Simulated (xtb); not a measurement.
xtb input (GFN2-xTB):

```bash
xtb mol.xyz --gfn 2 --sp --chrg -1 --uhf 0
```
mol.xyz:
```
4

C      1.47166381    -0.13742564    -0.16023886
C      0.24591742    -0.00505859    -0.03640495
O     -1.10612656     0.18015862     0.07910224
H     -1.45647492    -0.58636359     0.54704496
```

Output:

```
           -------------------------------------------------
          |                Calculation Setup                |
           -------------------------------------------------

           -------------------------------------------------
          |                 G F N 2 - x T B                 |
           -------------------------------------------------

        Reference                      10.1021/acs.jctc.8b01176
      * Hamiltonian:
        H0-scaling (s, p, d)           1.850000    2.230000    2.230000
        zeta-weighting                 0.500000
      * Dispersion:
        s8                             2.700000
        a1                             0.520000
        a2                             5.000000
        s9                             5.000000
      * Repulsion:
        kExp                           1.500000    1.000000
        rExp                           1.000000
      * Coulomb:
        alpha                          2.000000
        third order                    shell-resolved
        anisotropic                    true
        a3                             3.000000
        a5                             4.000000
        cn-shift                       1.200000
        cn-exp                         4.000000
        max-rad                        5.000000

          ...................................................
          :                      SETUP                      :
          :.................................................:
          :  # basis functions                  13          :
          :  # atomic orbitals                  13          :
          :  # shells                            7          :
          :  # electrons                        16          :
          :  max. iterations                   250          :
          :  Hamiltonian                  GFN2-xTB          :
          :  restarted?                      false          :
          :  GBSA solvation                  false          :
          :  PC potential                    false          :
          :  electronic temp.          300.0000000     K    :
          :  accuracy                    1.0000000          :
          :  -> integral cutoff          0.2500000E+02      :
          :  -> integral neglect         0.1000000E-07      :
          :  -> SCF convergence          0.1000000E-05 Eh   :
          :  -> wf. convergence          0.1000000E-03 e    :
          :  Broyden damping             0.4000000          :
          :  net charge                         -1          :
          :  unpaired electrons                  0          :
          ...................................................

 iter      E             dE          RMSdq      gap      omega  full diag
   1     -8.9207925 -0.892079E+01  0.910E+00    6.28       0.0  T
   2     -8.8878454  0.329472E-01  0.834E+00    5.70       1.0  T
   3     -8.9787861 -0.909407E-01  0.424E+00    6.24       1.0  T
   4     -8.9868075 -0.802145E-02  0.574E-01    6.22       1.0  T
   5     -8.9858804  0.927094E-03  0.656E-01    6.24       1.0  T
   6     -8.9867504 -0.869985E-03  0.169E-01    6.22       1.0  T
   7     -8.9868467 -0.962534E-04  0.909E-02    6.23       1.0  T
   8     -8.9868718 -0.250813E-04  0.943E-03    6.23       5.3  T
   9     -8.9868719 -0.139418E-06  0.133E-03    6.23      37.6  T
  10     -8.9868719  0.292068E-08  0.102E-03    6.23      49.2  T
  11     -8.9868719 -0.328975E-08  0.990E-05    6.23     505.0  T
  12     -8.9868719 -0.347580E-10  0.153E-05    6.23    3278.3  T

   *** convergence criteria satisfied after 12 iterations ***

         #    Occupation            Energy/Eh            Energy/eV
      -------------------------------------------------------------
         1        2.0000           -0.4451223             -12.1124
         2        2.0000           -0.3363706              -9.1531
         3        2.0000           -0.2882876              -7.8447
         4        2.0000           -0.2533381              -6.8937
         5        2.0000           -0.2306663              -6.2767
         6        2.0000           -0.0538185              -1.4645
         7        2.0000           -0.0515624              -1.4031
         8        2.0000           -0.0407239              -1.1082 (HOMO)
         9                          0.1882234               5.1218 (LUMO)
        10                          0.2008546               5.4655
        11                          0.3294675               8.9653
        12                          0.4393770              11.9561
        13                          1.3656427              37.1610
      -------------------------------------------------------------
                  HL-Gap            0.2289473 Eh            6.2300 eV
             Fermi-level            0.0737498 Eh            2.0068 eV

 SCC (total)                   0 d,  0 h,  0 min,  0.001 sec
 SCC setup                      ...        0 min,  0.000 sec (  5.217%)
 Dispersion                     ...        0 min,  0.000 sec (  1.802%)
 classical contributions        ...        0 min,  0.000 sec (  1.027%)
 integral evaluation            ...        0 min,  0.000 sec ( 11.305%)
 iterations                     ...        0 min,  0.001 sec ( 59.145%)
 molecular gradient             ...        0 min,  0.000 sec ( 16.847%)
 printout                       ...        0 min,  0.000 sec (  4.290%)

         :::::::::::::::::::::::::::::::::::::::::::::::::::::
         ::                     SUMMARY                     ::
         :::::::::::::::::::::::::::::::::::::::::::::::::::::
         :: total energy              -8.873168189731 Eh    ::
         :: gradient norm              0.094565866724 Eh/a0 ::
         :: HOMO-LUMO gap              6.229973121007 eV    ::
         ::.................................................::
         :: SCC energy                -8.986871913222 Eh    ::
         :: -> isotropic ES            0.193104463382 Eh    ::
         :: -> anisotropic ES          0.004610264659 Eh    ::
         :: -> anisotropic XC          0.000362185014 Eh    ::
         :: -> dispersion             -0.001431365544 Eh    ::
         :: repulsion energy           0.113703723491 Eh    ::
         :: add. restraining           0.000000000000 Eh    ::
         :: total charge              -1.000000000000 e     ::
         :::::::::::::::::::::::::::::::::::::::::::::::::::::

           -------------------------------------------------
          |                Property Printout                |
           -------------------------------------------------

    * Orbital Energies and Occupations

         #    Occupation            Energy/Eh            Energy/eV
      -------------------------------------------------------------
         1        2.0000           -0.4451223             -12.1124
         2        2.0000           -0.3363706              -9.1531
         3        2.0000           -0.2882876              -7.8447
         4        2.0000           -0.2533381              -6.8937
         5        2.0000           -0.2306663              -6.2767
         6        2.0000           -0.0538185              -1.4645
         7        2.0000           -0.0515624              -1.4031
         8        2.0000           -0.0407239              -1.1082 (HOMO)
         9                          0.1882234               5.1218 (LUMO)
        10                          0.2008546               5.4655
        11                          0.3294675               8.9653
        12                          0.4393770              11.9561
        13                          1.3656427              37.1610
      -------------------------------------------------------------
                  HL-Gap            0.2289473 Eh            6.2300 eV
Note: The following floating-point exceptions are signalling: IEEE_DENORMAL
normal termination of xtb
             Fermi-level            0.0737498 Eh            2.0068 eV

     #   Z          covCN         q      C6AA      α(0)
     1   6 C        0.981    -0.563    59.291    12.933
     2   6 C        1.834    -0.098    33.888     9.405
     3   8 O        1.658    -0.522    23.378     6.527
     4   1 H        0.805     0.184     1.204     1.723

 Mol. C6AA /au·bohr⁶  :        375.771611
 Mol. C8AA /au·bohr⁸  :       9590.507611
 Mol. α(0) /au        :         30.588088

Wiberg/Mayer (AO) data.
largest (>0.10) Wiberg bond orders for each atom

 ---------------------------------------------------------------------------
     #   Z sym  total        # sym  WBO       # sym  WBO       # sym  WBO
 ---------------------------------------------------------------------------
     1   6 C    3.030 --     2 C    2.883     3 O    0.124
     2   6 C    3.756 --     1 C    2.883     3 O    0.872
     3   8 O    1.936 --     4 H    0.940     2 C    0.872     1 C    0.124
     4   1 H    0.966 --     3 O    0.940
 ---------------------------------------------------------------------------

Topologies differ in total number of bonds
Writing topology from bond orders to xtbtopo.mol

molecular dipole:
                 x           y           z       tot (Debye)
 q only:       -1.026      -0.235       0.289
   full:       -1.797      -0.349       0.474       4.807
molecular quadrupole (traceless):
                xx          xy          yy          xz          yz          zz
 q only:       -5.395       2.010       2.693       0.175      -0.423       2.702
  q+dip:       -6.406       2.910       3.162      -0.083      -0.599       3.244
   full:       -7.722       3.231       3.911       0.030      -0.795       3.811

           -------------------------------------------------
          | TOTAL ENERGY               -8.873168189731 Eh   |
          | GRADIENT NORM               0.094565866724 Eh/α |
          | HOMO-LUMO GAP               6.229973121007 eV   |
           -------------------------------------------------

------------------------------------------------------------------------
------------------------------------------------------------------------
 total:
 SCF:
```
